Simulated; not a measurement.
Values are calculated unless marked as measured or tabulated.
Species: Md LXXIII. Configuration: [Ar] 3d10 4s1. Level of theory: scalar-relativistic Kohn-Sham, r2SCAN, spin-polarised, spherical densities, finite nucleus; open shells are filled with parallel spins first (spin-orbit coupling, left out, can overturn this in heavy ions); meta-GGA in the generalised Kohn-Sham scheme; Fermi nuclear charge, rms radius 5.89 fm (estimated from 0.836 A^(1/3) + 0.57 fm) (a radial shooting solver on a logarithmic mesh with Libxc functionals).

Normalised radial functions P(r) = r R(r), r in bohr:

r,4p up
0.001133,0.0237
0.001611,0.0409
0.00229,0.0702
0.003256,0.1195
0.00463,0.2004
0.006584,0.3275
0.009362,0.5136
0.01342,0.7600
0.01908,0.9985
0.02713,1.0816
0.03858,0.7617
0.05485,-0.1230
0.07799,-1.2098
0.1109,-1.3694
0.1577,0.2141
0.2242,2.1130
0.3188,1.9748
0.457,0.6054
0.6498,0.0536

4p up (empty): eigenvalue -5424.6 eV, 2 radial nodes at r = 0.0527, 0.152 bohr, <r> = 0.260 bohr, 90 % of the charge inside 0.371 bohr.

Timing: the run behind this took 0.21 s on one thread (processor not recorded).
